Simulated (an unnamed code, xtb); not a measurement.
# Relative energy of two structures of C2H9AlSSi

We compare I, `[CH3][Al]([SH])[CH2][SiH3]`, a singlet, with II, a singlet given by its coordinates. Both are isolated molecules in the gas phase, relaxed with B3LYP-D3(BJ)/def2-SVP; the shapes shown needn't be the lowest conformers.

I (Å):

| atom | x (Å) | y (Å) | z (Å) |
| --- | --- | --- | --- |
| C | -1.7273 | 0.1142 | -1.0273 |
| C | 1.4860 | 0.4879 | -2.2399 |
| Al | 0.0094 | -0.6037 | -1.5566 |
| S | 0.3250 | -2.7703 | -1.3379 |
| Si | 3.1210 | 0.3005 | -1.3310 |
| H | -1.6082 | 0.8558 | -0.2175 |
| H | -2.2115 | 0.6421 | -1.8676 |
| H | -2.4214 | -0.6636 | -0.6716 |
| H | 1.6117 | -2.7493 | -1.7584 |
| H | 1.1841 | 1.5503 | -2.2279 |
| H | 1.6606 | 0.2171 | -3.2984 |
| H | 3.6241 | -1.1007 | -1.4625 |
| H | 4.1790 | 1.2180 | -1.8528 |
| H | 2.9436 | 0.5851 | 0.1263 |

II (Å):

```xyz
14

C    -0.9512   -0.4533    0.5993
C     1.5387   -2.1467   -0.8943
Al    0.9686   -0.8269    0.4422
S     1.7807   -0.6320   -1.9990
Si   -1.8135   -0.0065   -1.0081
H    -1.5214   -1.0338   -2.0566
H    -1.3368    1.3131   -1.5181
H    -3.3007    0.0675   -0.8607
H    -1.1244    0.3529    1.3333
H    -1.4401   -1.3609    1.0013
H     2.0863   -0.1496    1.3386
H     2.4660   -2.7324   -0.8687
H     0.7507   -2.7274   -1.3946
H     3.0110   -0.2912   -1.5477
```

Close contacts (Å): C1–Al3 1.96, C1–Si5 1.88, C2–Al3 1.96, C2–S4 1.89, Al3–S4 2.58, C1–H9 1.10, C1–H10 1.11, C2–H12 1.10, C2–H13 1.10, Al3–H11 1.58, S4–H14 1.35, Si5–H6 1.50, Si5–H7 1.49, Si5–H8 1.50.

Task: Which of the two would you expect CCSD(T)/def2-SVP + ΔMP2/def2-TZVPP electronic energies to favour?

Result: Structure I; the calculation gives E(II) − E(I) = +37.9 kcal/mol.

The same difference at several levels:

```json
{"level": "B3LYP-D3(BJ)/def2-SVP", "geometry": "B3LYP-D3(BJ)/def2-SVP", "E(II) − E(I) (kcal/mol)": "+37.7", "departure from the last row (kcal/mol)": "−0.2", "job, with rough time for the two": "optimisation, 4 min"}
{"level": "HF/def2-SVP", "geometry": "B3LYP-D3(BJ)/def2-SVP", "E(II) − E(I) (kcal/mol)": "+42.4", "departure from the last row (kcal/mol)": "+4.5", "job, with rough time for the two": "part of the CCSD(T) run"}
{"level": "MP2/def2-SVP", "geometry": "B3LYP-D3(BJ)/def2-SVP", "E(II) − E(I) (kcal/mol)": "+39.4", "departure from the last row (kcal/mol)": "+1.4", "job, with rough time for the two": "part of the CCSD(T) run"}
{"level": "CCSD(T)/def2-SVP", "geometry": "B3LYP-D3(BJ)/def2-SVP", "E(II) − E(I) (kcal/mol)": "+38.1", "departure from the last row (kcal/mol)": "+0.1", "job, with rough time for the two": "single point"}
{"level": "CCSD(T)/def2-SVP + ΔMP2/def2-TZVPP", "geometry": "B3LYP-D3(BJ)/def2-SVP", "E(II) − E(I) (kcal/mol)": "+37.9", "departure from the last row (kcal/mol)": "", "job, with rough time for the two": "single point, 50 s"}
```

None of the levels shown reverses the order. The largest departure from CCSD(T)/def2-SVP + ΔMP2/def2-TZVPP is that of HF/def2-SVP, 4.5 kcal/mol. Levels run at GFN2-xTB geometries aren't shown. The last row adds to CCSD(T) the change of the MP2 difference between the two basis sets, here −0.1 kcal/mol.

With thermal terms from frequencies at re-optimised GFN2-xTB minima (ideal gas, soft modes damped towards free rotors, one conformer each, 298.15 K, 1 atm): the zero-point term adds −1.3 kcal/mol; ΔH is +35.9 and ΔG +37.8 kcal/mol.

The correlated steps freeze 17 core orbitals. Codes used: unnamed code, xtb 6.7.1; the last row on 2 threads of Intel(R) Xeon(R) Platinum 8488C (Sapphire Rapids) on a shared host.
